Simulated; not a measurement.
Coupled-cluster diagnostics for Ga(PH3)Me3 (C₃H₁₂GaP).

Geometry of the singlet (PBE-D4/def2-SVP):

```xyz
17

C     0.9008    1.8802    0.4400
C    -0.9019    0.1470   -1.9267
C     1.5784   -1.4465   -0.1439
Ga    0.3627    0.1289   -0.3722
P    -1.4082   -0.5292    1.4621
H    -2.4840    0.3702    1.7586
H    -1.0121   -0.7625    2.8198
H    -2.2140   -1.7066    1.3230
H     1.6875    2.3426   -0.1943
H     1.3313    1.7651    1.4562
H     0.0597    2.6016    0.4930
H    -0.3446    0.4529   -2.8384
H    -1.7297    0.8743   -1.7953
H    -1.3392   -0.8516   -2.1318
H     1.0673   -2.4115   -0.3408
H     2.0349   -1.4890    0.8662
H     2.4111   -1.3658   -0.8754
```

Correlated methods freeze 17 core orbitals; core or outer-core shells of Ga are correlated, in sets that lack core-valence functions. Another isomer (singlet) lies 0.35 eV lower at PBE0-D4/def2-TZVP; other spin states weren't run for this one.

(1) Estimate the CCSD(T) correlation energy, the shares of MP2 and (T), T1 and the reference's ⟨S²⟩ for: charge 0, singlet, own geometry in def2-SVP; and the rough time on 4 threads of Arm Neoverse V1 on a shared host.

Results:

(1) 
```csv
state,basis,correlation (eV),MP2 share (%),(T) share (%),T1,⟨S²⟩ (pure),wall time
"charge 0, singlet, own geometry",def2-SVP,-24.442,89.4,2.9,0.010,0.00 (0.00),36 s
```
Customary marks for T1 are 0.02 (closed shells), 0.045 (open shells) and about 0.05 (3d metals). T1 stays under 0.02 throughout.
